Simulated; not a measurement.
C$_{2}$HBClF (`FC1=C(Cl)B1`). Total charge 0; spin multiplicity 1. Geometry: relaxed with PBE0-D4/def2-TZVP.

```xyz
6

F    -1.154   -1.487    0.885
C    -0.404   -0.511    0.450
C     0.044    0.010   -0.696
Cl   -0.007   -0.176   -2.369
B     0.465    0.665    0.569
H     1.056    1.499    1.161
```

What is the dipole moment at B3LYP/def2-TZVPP? (Best estimate.)

The calculation gave: 0.47 D, with components (0.28, 0.38, 0.05) D in this frame, pointing from negative to positive charge.

And with PBE, r2SCAN, ωB97M-V? (An estimate is asked.)

The program gave: PBE 0.27 D, r2SCAN 0.39 D, ωB97M-V 0.46 D.

Give the Mulliken charges with B3LYP, r2SCAN, PBE in def2-TZVPP. (Best estimate.)

The calculation gave: 
```
atom  B3LYP  r2SCAN    PBE
  F1  -0.16   -0.16  -0.12
  C2   0.34    0.32   0.30
  C3   0.05    0.06   0.05
 Cl4  -0.04   -0.05  -0.03
  B5  -0.26   -0.21  -0.24
  H6   0.07    0.04   0.03
```

B3LYP here is the variant with VWN-RPA as its local correlation; programs differ in this.

Wall times of runs on this molecule (6 atoms): PBE0-D4/def2-TZVPP single point, 2.7 s; B97M-V/def2-TZVPP single point, 8.5 s; PBE0-D4/def2-TZVP relaxation, 24 s; PBE0-D4/def2-TZVP vibrational analysis, 90 s. They ran on 2 threads of Arm Neoverse V1. The hosts were shared, so the times are rough. The program was a development build.
